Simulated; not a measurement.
Species: Eu IV. Configuration: [Xe] 4f4 6p2 (not the ground configuration).

Calculated with a radial shooting solver on a logarithmic mesh with Libxc functionals: scalar-relativistic Kohn-Sham, SOGGA, spin-polarised, spherical densities, point nucleus; open shells are filled with parallel spins first (spin-orbit coupling, left out, can overturn this in heavy ions).

Energy parts (eV):
total: -294879.85
kinetic: 315948.94
electron-nucleus: -715610.14
Hartree: 111191.71
exchange-correlation: -6410.36

Orbitals (lengths in bohr, moments of r in powers of bohr; <r^-3> diverges for s and p1/2; r(max) is where P^2 peaks):
orbital  occ.  eigenvalue (eV)   r(max)  <r^-3>      <r^2>
1s up       1        -48406.90  0.01420       -  0.0006795
1s down     1        -48406.87  0.01420       -  0.0006795
2s up       1        -7998.432  0.08058       -    0.01069
2s down     1        -7998.369  0.08058       -    0.01069
2p up       3        -7133.007  0.06514   10770   0.008597
2p down     3        -7132.948  0.06514   10770   0.008597
3s up       1        -1809.212   0.2290       -    0.07127
3s down     1        -1807.450   0.2290       -    0.07119
3p up       3        -1539.951   0.2246    2241    0.07142
3p down     3        -1538.196   0.2245    2245    0.07131
3d up       5        -1179.521   0.1839   303.2    0.06015
3d down     5        -1178.159   0.1838   303.7    0.06002
4s up       1        -407.5002   0.5263       -     0.3575
4s down     1        -403.5087   0.5262       -     0.3576
4p up       3        -318.2752   0.5487   507.0     0.4017
4p down     3        -314.3226   0.5486   506.3     0.4019
4d up       5        -193.8490   0.5693   58.03     0.4776
4d down     5        -189.9533   0.5692   57.85     0.4790
4f up       4         -58.1425   0.5668   8.682     0.7498
4f down     0         -54.4887   0.5682   8.548     0.7759
5s up       1         -89.7667    1.183       -      1.846
5s down     1         -87.7609    1.191       -      1.876
5p up       3         -65.5335    1.312   87.53      2.360
5p down     3         -63.9463    1.323   84.68      2.394
6p up       2         -22.5178    3.136   16.60      12.14

The highest occupied level is 6p up at -22.518 eV. The configuration is held as typed, so some empty levels lie below it. Spin moment in Bohr magnetons: 6.

Cost: the calculation behind this needed 0.35 s of wall time on one thread (processor not recorded).
